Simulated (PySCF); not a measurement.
## Electron correlation in Cm⁸⁶⁺ (curium, charge +86)

Starting occupation: [Ne]. All numbers are calculated (PySCF 2.14, X2C-1e with screened-nucleus spin-orbit coupling, Gaussian nucleus, in an uncontracted even-tempered set (16 s from 86 bohr⁻², ratio 2.4; 14 p from 110 bohr⁻², ratio 2.4; 5 d from 380 bohr⁻², ratio 2.6; 4 f from 570 bohr⁻², ratio 2.6)). Frozen: nothing; 10 electrons correlated; the 26 highest virtual spinors left out.

MP2 pair energies summed by pair of shells (mhartree):

| pair | energy | share (%) |
| --- | --- | --- |
| 2p1/2-2p3/2 | -114.90 | 21.8 |
| 2p3/2-2p3/2 | -105.03 | 20.0 |
| 1s1/2-1s1/2 | -81.19 | 15.4 |
| 2p3/2-2s1/2 | -58.50 | 11.1 |
| 2p1/2-2s1/2 | -35.86 | 6.8 |
| 2p1/2-2p1/2 | -28.53 | 5.4 |
| 1s1/2-2s1/2 | -28.50 | 5.4 |
| 1s1/2-2p3/2 | -28.38 | 5.4 |
| 1s1/2-2p1/2 | -28.18 | 5.4 |
| 2s1/2-2s1/2 | -17.01 | 3.2 |

Total MP2 correlation energy: -526.07 mhartree.

At this charge the one-electron X2C treatment keeps the bare 1/r₁₂, with no two-electron picture change or Breit term. That inflates the 1s pair energies well beyond their four-component values.
